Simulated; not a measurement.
All-electron atom: Cu4+ in [Ar] 3d7 (the NIST ground configuration). Method: non-relativistic Kohn-Sham, SCAN, spin-polarised, spherical densities, point nucleus; open shells are filled with parallel spins first; meta-GGA in the generalised Kohn-Sham scheme; computed with a radial shooting solver on a logarithmic mesh with Libxc functionals.

X-ray form factor f0, the Fourier transform of the density (f0(0) = 25):

sin(theta)/lambda (1/angstrom)  f0 (electrons)
0.05                                    24.801
0.1                                     24.221
0.15                                    23.307
0.2                                     22.131
0.25                                    20.774
0.3                                     19.318
0.4                                     16.383
0.5                                     13.740
0.6                                     11.575
0.8                                      8.685
1                                        7.142
1.25                                     6.064
1.5                                      5.262
2                                        3.808

Time and hardware: the calculation behind this took 0.16 s of wall time on one thread (processor not recorded).
